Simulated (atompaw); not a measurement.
Ga: PAW (atompaw) pseudisation with PBE, scalar-relativistic reference atom.

* Element: gallium (Ga)
* Generator: atompaw 4.2.0.5
* Type: PAW
* Functional: PBE
* Relativity: scalar-relativistic
* Frozen core: [Ar]
* Valence charge: 13
* Reference configuration: 3d10 4s1.5 4p1.5
* Partial waves: 4s (bound): rc 0.75 bohr; 4s channel at 0.45 Ry: rc 0.75 bohr; 4p (bound): rc 2.05 bohr; 4p channel at 2.4 Ry: rc 2.05 bohr; 3d (bound): rc 1.30 bohr; 3d channel at 0.6 Ry: rc 1.30 bohr
* Local potential: troulliermartins scheme with l = 3 at 0 Ry, radius 1.85 bohr
* Core correction: smooth core density matched at 1.95 bohr
* Augmentation charge: besselshape compensation charge, radius 1.90 bohr; PAW radius 2.05 bohr; waves and projectors: custom polynom2 7 10 vanderbiltortho

Problem. Is a potential produced?

Solution. No. atompaw 4.2.0.5 stopped with "atompaw: The overlap operator has at least one negative eigenvalue!": the overlap operator built from these waves and projectors is not positive definite. The 4s radius of 0.75 bohr lies inside the outermost node of the all-electron wave at 0.81 bohr.

Timing: the atompaw run behind this lasted 9.1 s of wall time on one thread (processor not recorded).
